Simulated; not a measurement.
Geometry optimisation, UKS PBE/def2-SVP.

Input:

```yaml
crystal:
  periodic: [false, false, false]
  atoms:
    - { symbol: W, position_ang: [0.0, 0.0, 0.0] }
    - { symbol: F, position_ang: [0.0, 0.0, 2.1] }
    - { symbol: F, position_ang: [1.85, 0.0, 0.0] }
    - { symbol: F, position_ang: [0.0, 1.85, 0.0] }
    - { symbol: O, position_ang: [-1.94, 0.0, 0.0] }
    - { symbol: H, position_ang: [-2.2771, -0.1263, 0.9437] }
    - { symbol: O, position_ang: [0.0, -1.94, 0.0] }
    - { symbol: H, position_ang: [0.3816, -2.2771, 0.8723] }
    - { symbol: H, position_ang: [0.0, 0.0, -1.72] }
    - { symbol: O, position_ang: [0.0, 0.0, 3.63] }
    - { symbol: H, position_ang: [-0.5144, -0.8011, 3.9671] }
magnetization:
  spin_polarized: true
  initial_magnetization: 1
basis:
  gaussian: { orbitals: def2-SVP }
hamiltonian:
  xc: pbe
relax:
  f_tol: 0.15
  max_steps: 25
  restrain:
    - { distance: [1, 9], at: 1.23, k: 30.0 }
    - { distance: [0, 1], at: 3.05, k: 30.0 }
```

Run as:

```bash
$ dft run input.yaml --threads 4 --pin off --max-ram 5120MiB --backend cpu --events-out ev --progress --plain --runs-dir out
```

Task: Where does it end, and by what steps?

Result: It did not converge within its limit. The restraints hold the end off the free minimum; the threshold counts their pulls, which the force column leaves out. Restrained pairs: F2–O10 (1.53 → 1.36 Å), W1–F2 (2.10 → 3.05 Å). After 24 steps the energy has fallen by 1.168 eV (the restraints' own energy left out); H11 moved furthest, 1.44 Å.

```tsv
step	energy less start (eV)	largest force component (eV/Å)	accepted
0	0.0000	6.235	yes
1	-0.0256	2.990	yes
2	0.7761	9.749	yes
3	-0.1507	4.520	yes
4	-0.4247	3.187	yes
5	-0.4617	2.812	yes
6	-0.6309	3.520	yes
7	-0.6871	3.363	yes
8	-0.7156	2.329	no
9	-0.7245	3.065	yes
10	-0.7519	2.913	yes
11	-0.8465	1.872	yes
12	-0.7504	2.829	yes
13	-0.8042	2.900	yes
14	-0.9121	1.917	no
15	-0.8208	2.940	yes
16	-0.8410	2.980	yes
17	-0.8921	2.544	yes
18	-0.8848	2.770	yes
19	-0.8752	3.197	yes
20	-0.9439	2.662	yes
21	-0.9844	2.534	yes
22	-1.0170	2.629	yes
23	-1.0979	2.586	yes
24	-1.1676	2.647	yes
```

```xyz
11
Properties=species:S:1:pos:R:3
W 0.008 0.057 -0.126
F 0.034 0.505 2.889
F 1.764 -0.565 -0.682
F 0.486 1.840 0.065
O -1.808 0.206 0.442
H -2.037 0.084 1.394
O 0.100 -1.559 0.918
H 1.003 -1.948 0.830
H -0.506 -0.326 -1.699
O -0.926 -0.412 3.184
H -0.620 -1.177 2.577
```

Run time: 2.2 min on 4 threads of Arm Neoverse V1 (shared host), peak memory 0.39 GiB.
